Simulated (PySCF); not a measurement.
# Shieldings and the share of exact exchange

Molecule: `[GeH2]1[O]C[SiH2]1`, CH₆GeOSi.

Numbering as in the mapped SMILES `[CH2:1]1[O:2][GeH2:3][SiH2:4]1`. Each H is labelled by its parent atom.

GIAO shieldings (ppm, equivalent atoms averaged) in PySCF on the PBE0-D3(BJ)/def2-SVP geometry, basis pcSseg-2, gas phase, non-relativistic:

| functional | exact exchange (%) | σ(C1) | σ(O2) | σ(Ge3) | σ(Si4) |
| --- | --- | --- | --- | --- | --- |
| BLYP | 0 | 101.9 | 251.2 | 1224.5 | 328.9 |
| BP86 | 0 | 107.6 | 260.4 | 1240.1 | 343.0 |
| PBE | 0 | 107.9 | 261.0 | 1253.9 | 346.7 |
| PBE0 | 25 | 116.6 | 283.2 | 1318.8 | 363.8 |
| mPW1PW91 | 25 | 115.8 | 281.6 | 1311.7 | 361.0 |
| BHandHLYP | 50 | 118.9 | 295.1 | 1357.4 | 365.1 |
| HF | 100 | 133.7 | 326.9 | 1496.9 | 405.0 |

(1) Fit each shielding as a line in the percentage of exact exchange.

(2) What does the line predict for B3LYP (20 %), and what does the run give?

Results:

(1) σ(C1) = 106.8 + 0.27 x (rms 2.4 ppm); σ(O2) = 260.1 + 0.69 x (rms 4.4 ppm); σ(Ge3) = 1242.3 + 2.54 x (rms 10.7 ppm); σ(Si4) = 341.1 + 0.63 x (rms 6.6 ppm). The functionals also differ in their semilocal parts, which the line can't hold; Hartree–Fock has no correlation at all.

(2) σ(C1): 112.2 predicted, 109.4 computed; σ(O2): 273.9 predicted, 271.2 computed; σ(Ge3): 1293.1 predicted, 1276.7 computed; σ(Si4): 353.7 predicted, 343.7 computed ppm.

Cost: 8 timed runs behind this (inputs of 10 atoms) needed 21 to 44 s of wall time each (median 34 s), on one thread of Arm Neoverse V1. Of these: HF/pcSseg-2 NMR shielding, 21 s; BHandHLYP/pcSseg-2 NMR shielding, 33 s; PBE/pcSseg-2 NMR shielding, 43 s; BLYP/pcSseg-2 NMR shielding, 44 s. The times give a sense of scale, and aren't a controlled comparison. The hosts were shared with other jobs.
